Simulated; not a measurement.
Task: Coherent X-ray form factor from a spherical all-electron density. Method: scalar-relativistic Kohn-Sham, BLYP, spin-polarised, spherical densities, finite nucleus; Fermi nuclear charge, rms radius of each element as measured or else 0.836 A^(1/3) + 0.57 fm; computed with a radial shooting solver on a logarithmic mesh with Libxc functionals.

sin(theta)/lambda (1/angstrom)  f0 (electrons)
0.05                                    95.249
0.1                                     93.094
0.15                                    89.800
0.2                                     85.730
0.25                                    81.261
0.3                                     76.718
0.4                                     68.240
0.5                                     61.110
0.6                                     55.269
0.8                                     46.290
1                                       39.629
1.25                                    33.315
1.5                                     28.293
2                                       20.625

The species is in the configuration that NIST lists as its ground one. Which atom or ion scatters so?

Result: The mendelevium ion Md5+, [Rn] 5f10. Extrapolating in s^2 from the first two rows gives f0(0) = 96.0, near the electron count 96; among species with that count, the fall with angle is slower the higher Z, and the table is that of Z = 101; from so few rows the species is fixed only to a neighbour or two.

The calculation behind this needed 0.35 s on one thread (processor not recorded).
